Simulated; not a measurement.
Reactions of `C=C(C)O[SiH3]`.

Isolated molecules relaxed with PBE0-D4/def2-TZVP; ΔE leaves out vibrations. CCSD(T)/CBS adds triple-zeta CCSD(T) − MP2 to the extrapolated MP2 energy (def2 sets, frozen cores). This one scheme is used for every species, atoms too. For atomizations the MP2-based limit and the directly extrapolated one differ by several kJ/mol either way, and by 10 to 25 for some Ge, Se and Sn compounds, so smaller differences from it don't rank the levels. No spin–orbit coupling; open shells (•) take unrestricted orbitals. Spin–orbit coupling would lower the free atoms: a little for C, O, Si. Bonds to Ga, Zn are less sure, by a few kJ/mol each and by 10 to 20 or more in all where they break to atoms, as the def2 sets lack core-valence functions. Scalar relativity is left out up to krypton. Each species was taken in one conformer, which may not be the lowest.

Question: Order these by ΔE at CCSD(T)/CBS, lowest first. (Best estimate.)
A. `C=C(C)O[SiH3]` + `C=CCS` → `C=CCS[SiH3]` + `C=C(C)O`
B. `C=C(C)O[SiH3]` → `CC1OC[SiH2]1`
C. `C=C(C)O[SiH3]` + `[OH][Zn][SH]` → `[SiH3][O][Zn][SH]` + `C=C(C)O`
D. `C=C(C)O[SiH3]` + H–F → `C=C(F)O[SiH3]` + CH₄
E. `C=C(C)O[SiH3]` → 3 C• + 8 H• + O• + Si•
F. `C=C(C)O[SiH3]` → `C1C[SiH2]CO1`
G. `C=C(C)O[SiH3]` + `CB(C)N` → `CB(C)N[SiH3]` + `C=C(C)O`
H. `C=C(C)O[SiH3]` + `[OH][Ga]([Cl])[Cl]` → `[SiH3][O][Ga]([Cl])[Cl]` + `C=C(C)O`

Answer: C (-35.2 kJ/mol), H (-24.6 kJ/mol), A (+11.3 kJ/mol), D (+24.6 kJ/mol), G (+33.6 kJ/mol), F (+68.9 kJ/mol), B (+147.1 kJ/mol), E (+5001.1 kJ/mol).

Largest T1 diagnostic: 0.016, for `[OH][Zn][SH]`.

Wall times of runs on species here (2 to 15 atoms): PBE0-D4/def2-TZVP relaxation (15 runs), 0.76 to 67 s each; PBE0-D4/def2-TZVP vibrational analysis (13 runs), 1.2 s to 4.8 min each. They ran on 2 to 4 threads of various AMD EPYC, Arm Neoverse and Intel Xeon processors (where recorded). Some hosts were shared with other jobs. The program was a development build.
